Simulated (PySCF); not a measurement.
# Simulated characterisation data

One conformer, fast rotation and ring inversion assumed for equivalent nuclei, no relativistic terms, gas phase. Shielding tensors at PBE0/pcSseg-1 (GIAO); structure optimised with GFN2-xTB; PySCF.

Chemical shifts δ = σref − σ; TMS for 1H (σ = 31.72 ppm) and 13C (σ = 186.93 ppm), all at this level. Splittings of carbon signals by F and P are missing where no couplings were computed. Where no couplings were computed, multiplicities follow the n + 1 count of equivalent neighbours, and m marks all less simple cases (inequivalent or close neighbours, rings, F or P nearby). Shifts are as computed. Against solution values, carbons near 30 ppm lie about +3 ppm off and those near 130 ppm about +5 ppm; carbons on Cl a further +6 ppm. Of 1211 compounds with measured shifts, 218 miss one by over three times the rms of a fit or turn the order of signals round; such compounds aren't used in these exercises. Carbons bonded to Cl come out too deshielded.

**1.** `InChI=1S/C3H6Cl2OSi/c1-3(4,5)7-2-6/h2H,7H2,1H3`. 1H NMR (600 MHz, computed): δ 12.25 (t, 1H), 4.54 (d, 2H), 2.41 (s, 3H). 13C{1H} NMR (computed): δ 242.8, 87.0, 36.7.

**2.** SMILES CC(C)OC(=O)[SiH2]F, C$_{4}$H$_{9}$FO$_{2}$Si. 1H NMR (600 MHz, computed): δ 5.37 (sept, 1H), 5.05 (m, 2H), 1.36 (d, 6H). 13C{1H} NMR (computed): δ 184.4, 69.1, 23.8.

Cost: of two timed runs behind this (PBE0/pcSseg-1 NMR shielding; inputs of 13 to 17 atoms), the shorter needed 31 s of wall time and the longer 1.9 min, on one thread of Arm Neoverse V1 or Intel Xeon at 2.5 GHz. The hosts were shared, so the times are rough.
